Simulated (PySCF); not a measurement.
C3H9NSi.
SMILES: `C/C=N/[SiH2]C`

The closed-shell SCF was solved with PySCF and density fitting under several settings on one GFN2-xTB geometry (grid level 2 and gas phase unless stated).

| settings | basis functions | SCF cycles | E (Eh) | HOMO (eV) | LUMO (eV) | dipole (D) |
| --- | --- | --- | --- | --- | --- | --- |
| PBE0/pcSseg-1 | 137 | 12 | -463.6154 | -6.76 | -0.35 | 1.47 |
| wB97X-D/def2-SVPD | 176 | 12 | -463.7137 | -8.67 | 1.39 | 1.51 |
| B3LYP/pcSseg-1, energy threshold 1e-06 Eh | 137 | 7 | -463.9862 | -6.54 | -0.58 | 1.44 |
| LC-wPBE/STO-3G, level shift 0.1 Eh, fitting basis def2-universal-jkfit | 38 | 9 | -458.2693 | -6.37 | 5.87 | 1.09 |
| BHandHLYP/aug-pcSseg-1, IEF-PCM acetone | 218 | 12 | -463.8540 | -8.16 | 0.28 | 2.16 |
| revPBE/cc-pVDZ, level shift 0.1 Eh | 119 | 10 | -463.8645 | -5.14 | -1.16 | 1.23 |
| PBE0/pcseg-1 | 119 | 12 | -463.5981 | -6.76 | -0.34 | 1.47 |
| BLYP/pcSseg-1, start guess sap, level shift 0.2 Eh | 137 | 17 | -463.8658 | -5.27 | -1.29 | 1.34 |

Task: Estimate the row for these settings: OLYP/pcSseg-0, IEF-PCM dichloromethane.

Result: 
```json
{"settings": "OLYP/pcSseg-0, IEF-PCM dichloromethane", "basis functions": "67", "SCF cycles": "14", "E (Eh)": "-463.1596", "HOMO (eV)": "-5.09", "LUMO (eV)": "-1.10", "dipole (D)": "1.85"}
```

Task: Over all rows, what range does the HOMO–LUMO gap span?

Result: From 3.98 eV to 12.24 eV.

Task: And the dipole moment?

Result: From 1.09 D (LC-wPBE/STO-3G, level shift 0.1 Eh, fitting basis def2-universal-jkfit) to 2.16 D (BHandHLYP/aug-pcSseg-1, IEF-PCM acetone); the largest is 1.98 times the smallest, and the median is 1.47 D.

Task: Compare two rows with the functional PBE0: PBE0/pcseg-1 and PBE0/pcSseg-1. Which energy is lower, and by how much?

Result: PBE0/pcSseg-1 (137 functions) lies 0.0173 Eh or 10.9 kcal/mol below PBE0/pcseg-1 (119 functions).

wB97X-D ran without the empirical dispersion term, which would shift the total energy alone. Cycle counts include a coarse-grid stage where the run had one. The structure is a single GFN2-xTB conformer; no vibrational corrections.

Shape of the structure used: `[CH3:1]/[CH:2]=[N:3]/[SiH2:4][CH3:5]`: C2–N3–Si4–C5 124°.

Time and hardware: 9 timed runs behind this (inputs of 14 atoms) took 7.1 to 40 s of wall time each (median 21 s), on one thread of Arm Neoverse N1. Of these: OLYP/pcSseg-0 NMR shielding, 7.1 s; PBE0/pcseg-1 NMR shielding, 15 s; B3LYP/pcSseg-1 NMR shielding, 19 s; PBE0/pcSseg-1 NMR shielding, 24 s; BLYP/pcSseg-1 NMR shielding, 35 s; TDDFT wB97X-D/def2-SVPD, 40 s. This isn't a like-for-like benchmark. The hosts were shared, so the times are rough.
